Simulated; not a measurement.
(LiMe)3 ring (C₃H₉Li₃). Total charge 0; singlet. Geometry PBE-D4/def2-SVP; atoms count from 1.

```
atom   x (Å)   y (Å)   z (Å)
 Li1   0.837  -1.098  -0.655
  C2  -0.200  -0.430  -2.306
 Li3  -0.954   0.823  -0.841
  C4  -1.264   1.710   0.988
 Li5   0.133   0.264   1.488
  C6   1.469  -1.279   1.315
  H7  -0.147  -1.517  -2.576
  H8  -1.176  -0.140  -2.774
  H9   0.561   0.052  -2.970
 H10  -1.275   2.656   0.386
 H11  -0.916   2.088   1.984
 H12  -2.346   1.485   1.166
 H13   2.336  -0.708   1.735
 H14   0.975  -1.737   2.210
 H15   1.966  -2.168   0.850
```

Q: Estimate the Mulliken populations from the PBE0/def2-TZVP orbitals of the program.

A: 
| atom | charge (e) |
| --- | --- |
| Li1 | 0.81 |
| C2 | -1.23 |
| Li3 | 0.81 |
| C4 | -1.23 |
| Li5 | 0.81 |
| C6 | -1.24 |
| H7 | 0.13 |
| H8 | 0.13 |
| H9 | 0.16 |
| H10 | 0.14 |
| H11 | 0.13 |
| H12 | 0.16 |
| H13 | 0.15 |
| H14 | 0.15 |
| H15 | 0.13 |
Mulliken values and Mayer orders depend strongly on the basis.
